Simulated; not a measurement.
Values are calculated unless marked as measured or tabulated.
All-electron atom: neutral boron in [He] 2s2 2p1.

Level of theory: scalar-relativistic Kohn-Sham, PBEsol, spin-polarised, spherical densities, point nucleus; open shells are filled with parallel spins first (a radial shooting solver on a logarithmic mesh with Libxc functionals).

Energy parts (Ry):
part                      energy
total                  -48.95957
kinetic                 48.75898
electron-nucleus      -113.48460
Hartree                 23.10430
exchange-correlation    -7.33826

Orbitals (lengths in bohr, moments of r in powers of bohr; r(90%) holds 90 % of the orbital's charge):
orbital  occ.  eigenvalue (Ry)    <r^4>  r(90%)   <r^2>   <1/r>
1s up       1        -13.19379  0.05901   0.595  0.1485   4.638
1s down     1        -13.17220  0.05842   0.593  0.1479   4.644
2s up       1         -0.72184    39.98    3.10   4.556  0.7373
2s down     1         -0.63320    44.12    3.17   4.739  0.7256
2p up       1         -0.29213    103.1    3.85   6.543  0.6031
2p down     0         -0.21119    138.3    4.13   7.403  0.5804

The highest occupied level is 2p up at -3.975 eV. Spin moment in Bohr magnetons: 1. The density falls to 0.001 e/bohr^3 at r = 3.90 bohr. Summed over all electrons, <r^2> = 16.14 bohr^2, which gives a Langevin (diamagnetic) susceptibility term of -12.8 x 10^-6 cm^3/mol.

Timing: the calculation behind this took 0.05 s of wall time on one thread (processor not recorded).
